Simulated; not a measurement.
Gas-phase electronic energies from the program, PBE0-D4/def2-TZVP geometries. CCSD(T)/CBS adds triple-zeta CCSD(T) − MP2 to the extrapolated MP2 energy (def2 sets, frozen cores).

`B[SiH]1CC1=C` + `[SiH3]S` → `BS[SiH3]` + `C=C1C[SiH2]1`  (cleavage of the B–Si bond)

```tsv
species	CCSD(T)/CBS(def2) energy (Eh)
`B[SiH]1CC1=C`	-432.13477
`[SiH3]S`	-689.27336
`BS[SiH3]`	-714.68055
`C=C1C[SiH2]1`	-406.76452
```

**Question.** Work out ΔE.

**Answer.** ΔE = (-714.68055) + (-406.76452) − (-432.13477) − (-689.27336) = -0.03694 Eh = -1.01 eV.

Largest T1 diagnostic among the species: 0.016.

From PBE to PBE0 (25 % exact exchange), in def2-TZVPP and without D4, ΔE moves by −0.06 eV.

Wall times of runs on species here: PBE0-D4/def2-TZVP vibrational analysis (3 runs), 28 s to 2.2 min each. They ran on 2 threads of Arm Neoverse V1 or Arm Neoverse V2 (where recorded). Some shared hosts; development build.
